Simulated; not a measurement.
Species: cyclopentadiene, C5H6, charge 0, multiplicity 1. SMILES: C1=CC=CC1
Geometry from a B3LYP-D3(BJ)/def2-TZVP optimisation:
```xyz
11

C     -0.9587     0.7443    -0.1965
C      0.3189     1.1575    -0.1459
C      1.2075    -0.0245     0.1102
C      0.2403    -1.1689     0.1970
C     -1.0077    -0.7043     0.0170
H     -1.8248     1.3680    -0.3667
H      0.6778     2.1685    -0.2663
H      1.7887     0.0918     1.0330
H      1.9409    -0.1676    -0.6925
H      0.5305    -2.1930     0.3766
H     -1.9147    -1.2920     0.0253
```
Charge 0, spin multiplicity 1.

Computed values are from the program. Valence correlation only, unless marked. UHF or UKS for open shells. No spin-orbit coupling. No relativistic terms. CBS marks a two-point X^-3 extrapolation of the correlation energy; Hartree-Fock from the larger set. The bracket is a focal-point correction in the basis named.

* **atomisation energy De**: 4929.5 kJ/mol at RI-MP2/CBS(aug-cc-pVTZ,aug-cc-pVQZ)+[CCSD(T)-MP2]/aug-cc-pVTZ
* **total energy**: -193.8352 Eh at RI-MP2/CBS(aug-cc-pVTZ,aug-cc-pVQZ)+[CCSD(T)-MP2]/aug-cc-pVTZ
* **dipole moment**: 0.39 D at CCSD(T)/aug-cc-pVDZ
* **T1 diagnostic**: 0.011 at CCSD/aug-cc-pVTZ
* **measured dipole moment**: 0.42 D (NIST CCCBDB, as tabulated in the package chemicals; older table, unchecked)

The Hartree-Fock reference is unstable (checked in the largest basis), which strains HF and MP2.
